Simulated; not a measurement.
Cr tetrapyrazinoporphyrazine (C24H8CrN16). Total charge 0; triplet. Geometry r2SCAN-D4/def2-SVP; atoms count from 1.

```xyz
49

C     3.528   -5.119   -1.687
C     2.805   -5.021   -2.901
N     1.879   -4.088   -3.127
C     1.703   -3.257   -2.100
C     2.424   -3.354   -0.891
N     3.349   -4.286   -0.661
C     1.949   -2.277   -0.026
N     2.400   -2.059    1.193
C     1.975   -1.087    1.976
N     1.012   -0.135    1.695
C     0.862    0.705    2.783
N     0.045    1.733    2.901
C    -0.788    2.128    1.958
N    -0.974    1.571    0.707
C    -1.943    2.282    0.023
N    -2.399    2.060   -1.193
C    -1.978    1.084   -1.974
N    -1.011    0.136   -1.696
C    -0.863   -0.707   -2.782
N    -0.042   -1.731   -2.902
C     0.795   -2.122   -1.962
N     0.978   -1.568   -0.709
C    -1.791   -0.279   -3.825
N    -2.002   -0.788   -5.039
C    -2.937   -0.135   -5.731
C    -3.635    0.988   -5.225
N    -3.422    1.494   -4.010
C    -2.487    0.840   -3.320
C    -2.411    3.365    0.884
N    -3.332    4.301    0.652
C    -3.505    5.138    1.675
C    -2.781    5.042    2.888
N    -1.860    4.104    3.117
C    -1.690    3.268    2.093
C     1.780    0.269    3.831
N     1.984    0.772    5.049
C     2.911    0.112    5.745
C     3.608   -1.011    5.239
N     3.402   -1.511    4.020
C     2.476   -0.850    3.327
H     4.277   -5.910   -1.564
H     2.998   -5.739   -3.707
H    -3.160   -0.504   -6.740
H    -4.394    1.480   -5.845
H    -4.249    5.934    1.549
H    -2.969    5.764    3.692
H     3.126    0.474    6.758
H     4.359   -1.510    5.864
Cr    0.002    0.001   -0.001
```

Single mean-field runs in def2-SVP are fitted with def2-universal-jkfit. The charge 0 triplet is spin-contaminated (final ⟨S²⟩ up to 3.00, 2.00 for a pure state). At PBE0-D4/def2-SVP a quintet of charge 0 lies 1.29 eV below the triplet, each at its own geometry.

Question: Estimate the Mulliken populations of the heavy atoms from the PBE0/def2-SVP orbitals of the program.

Answer: 
```tsv
atom	charge (e)	spin (α − β)	d electrons
C1	0.04	-0.02	–
C2	0.04	0.02	–
N3	-0.09	-0.01	–
C4	-0.02	0.02	–
C5	-0.02	-0.02	–
N6	-0.09	0.01	–
C7	0.18	0.05	–
N8	-0.06	-0.02	–
C9	0.18	0.05	–
N10	-0.48	-0.04	–
C11	0.17	-0.03	–
N12	-0.06	0.01	–
C13	0.17	-0.03	–
N14	-0.48	-0.04	–
C15	0.18	0.05	–
N16	-0.06	-0.02	–
C17	0.18	0.05	–
N18	-0.48	-0.04	–
C19	0.17	-0.03	–
N20	-0.06	0.01	–
C21	0.17	-0.03	–
N22	-0.48	-0.04	–
C23	-0.02	0.02	–
N24	-0.09	-0.01	–
C25	0.04	0.02	–
C26	0.04	-0.02	–
N27	-0.09	0.01	–
C28	-0.02	-0.02	–
C29	-0.02	-0.02	–
N30	-0.09	0.01	–
C31	0.04	-0.02	–
C32	0.04	0.02	–
N33	-0.09	-0.01	–
C34	-0.02	0.02	–
C35	-0.02	0.02	–
N36	-0.09	-0.01	–
C37	0.04	0.02	–
C38	0.04	-0.02	–
N39	-0.09	0.01	–
C40	-0.02	-0.02	–
Cr49	0.86	2.09	4.47
```
Mulliken values depend strongly on the basis.

Question: Where does the spin sit?

Answer: Summed by element: C 0.11, N -0.19, H 0.00, Cr 2.09, of 2 unpaired in all. Largest on single atoms: Cr49 2.09, C15 0.05, C9 0.05.

Question: And the Mayer bond orders between heavy atoms (over 0.3, the first 40 of 52)?

Answer: N10–Cr49 0.53 (1.98 Å); N14–Cr49 0.53 (1.98 Å); N18–Cr49 0.53 (1.98 Å); N22–Cr49 0.53 (1.98 Å); C1–C2 1.31 (1.42 Å); C1–N6 1.54 (1.33 Å); C2–N3 1.54 (1.33 Å); N3–C4 1.53 (1.33 Å); C4–C5 1.29 (1.41 Å); C4–C21 1.04 (1.46 Å); C5–N6 1.53 (1.33 Å); C5–C7 1.04 (1.46 Å); C7–N8 1.56 (1.32 Å); C7–N22 1.21 (1.38 Å); N8–C9 1.56 (1.32 Å); C9–N10 1.21 (1.38 Å); C9–C40 1.04 (1.46 Å); N10–C11 1.20 (1.38 Å); C11–N12 1.56 (1.32 Å); C11–C35 1.04 (1.46 Å); N12–C13 1.56 (1.32 Å); C13–N14 1.20 (1.38 Å); C13–C34 1.04 (1.46 Å); N14–C15 1.21 (1.38 Å); C15–N16 1.56 (1.32 Å); C15–C29 1.04 (1.46 Å); N16–C17 1.56 (1.32 Å); C17–N18 1.21 (1.38 Å); C17–C28 1.04 (1.46 Å); N18–C19 1.20 (1.38 Å); C19–N20 1.56 (1.32 Å); C19–C23 1.04 (1.46 Å); N20–C21 1.56 (1.32 Å); C21–N22 1.20 (1.38 Å); C23–N24 1.53 (1.33 Å); C23–C28 1.29 (1.41 Å); N24–C25 1.54 (1.33 Å); C25–C26 1.31 (1.42 Å); C26–N27 1.54 (1.33 Å); N27–C28 1.53 (1.33 Å).
